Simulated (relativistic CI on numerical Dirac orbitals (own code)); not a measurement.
# Line list: Electric-dipole lines, Pa89+

Calculated at this level of theory: Dirac-Coulomb-Breit CI, KLI orbitals optimised for each configuration, QED by a radiative potential, unscaled Slater integrals (own radial code, finite nucleus).

Configuration list: 1s2, 1s.2s, 1s.2p, 1s.3s, 1s.3p, 1s.3d, 1s.4s, 1s.4p, 1s.4d, 1s.4f, 1s.5s, 1s.5p, 1s.5d, 1s.5f, 1s.5g, 1s.6s, 1s.6p, 1s.6d, 2s2. Levels of other configurations are missing.

| λ vac (nm) | Lower | Upper | A (s⁻¹) | gf | Branching (%) |
| --- | --- | --- | --- | --- | --- |
| 0.06261 | 1s.2p 3P°_1 [3] | 1s.3d 3D_2 [13] | 4.23e+15 | 1.24e+00 | 81.5 |
| 0.07761 | 1s.2p 3P°_2 [6] | 1s.3d 3D_3 [16] | 4.17e+15 | 2.64e+00 | 98.8 |
| 0.07790 | 1s.2p 1P°_1 [7] | 1s.3d 1D_2 [17] | 3.74e+15 | 1.70e+00 | 83.9 |
| 0.21658 | 1s.3p 3P°_2 [12] | 1s.4d 3D_3 [26] | 4.55e+14 | 2.24e+00 | 24.9 |
| 0.21690 | 1s.3d 3D_2 [13] | 1s.4f 3F°_3 [27] | 8.90e+14 | 4.39e+00 | 90.3 |
| 0.21715 | 1s.3d 3D_1 [14] | 1s.4f 3F°_2 [28] | 8.00e+14 | 2.83e+00 | 81.3 |
| 0.21725 | 1s.3p 1P°_1 [15] | 1s.4d 1D_2 [29] | 4.10e+14 | 1.45e+00 | 20.8 |
| 0.22700 | 1s.3d 3D_3 [16] | 1s.4f 3F°_4 [30] | 9.00e+14 | 6.26e+00 | 96.4 |
| 0.22717 | 1s.3d 1D_2 [17] | 1s.4f 1F°_3 [31] | 8.56e+14 | 4.64e+00 | 91.8 |
| 0.28891 | 1s.2s 3S_1 [2] | 1s.2p 3P°_2 [6] | 7.64e+13 | 4.78e-01 | 28.7 |
| 0.46628 | 1s.4p 3P°_2 [22] | 1s.5d 3D_3 [40] | 9.31e+13 | 2.12e+00 | 9.8 |
| 0.46693 | 1s.4d 3D_2 [23] | 1s.5f 3F°_3 [41] | 1.61e+14 | 3.68e+00 | 31.0 |
| 0.46740 | 1s.4d 3D_1 [24] | 1s.5f 3F°_2 [42] | 1.45e+14 | 2.37e+00 | 28.0 |
| 0.48568 | 1s.4d 3D_3 [26] | 1s.5f 3F°_4 [45] | 1.70e+14 | 5.40e+00 | 34.7 |
| 0.48570 | 1s.4f 3F°_3 [27] | 1s.5g 3G_4 [44] | 2.75e+14 | 8.77e+00 | 94.3 |
| 0.48590 | 1s.4f 3F°_2 [28] | 1s.5g 3G_3 [46] | 2.62e+14 | 6.50e+00 | 89.8 |
| 0.48601 | 1s.4d 1D_2 [29] | 1s.5f 1F°_3 [47] | 1.61e+14 | 4.00e+00 | 33.0 |
| 0.49440 | 1s.4f 3F°_4 [30] | 1s.5g 3G_5 [48] | 2.79e+14 | 1.12e+01 | 97.7 |
| 0.49454 | 1s.4f 1F°_3 [31] | 1s.5g 1G_4 [49] | 2.71e+14 | 8.94e+00 | 95.0 |
| 0.97355 | 1s.3s 3S_1 [8] | 1s.3p 3P°_2 [12] | 1.24e+13 | 8.78e-01 | 1.0 |

Terms are leading LS components. Brackets give the number of a level in order of energy, since labels repeat. The list gives strong lines, with weight on those to low levels, without lines whose two gauges differ by over a factor of 2.5, among the lowest 59 of 60 levels, so that lines to higher ones, which can be the strongest, are missing. Levels whose partners in the same complex of configurations lie outside the list can be far off, and so can their lines. Rates are taken at the computed energies, electric ones in the length gauge.

At this charge energies of transitions that change n are usually good to better than 1 %, and those within a shell (Δn = 0) to a few per cent.

LS names give the leading component of a level, which can be under half, so a name can repeat, a term be missing and a line seem to break the LS rules.

Timing: a run of the calculation behind this took 2.2 s of wall time on one thread (processor not recorded).
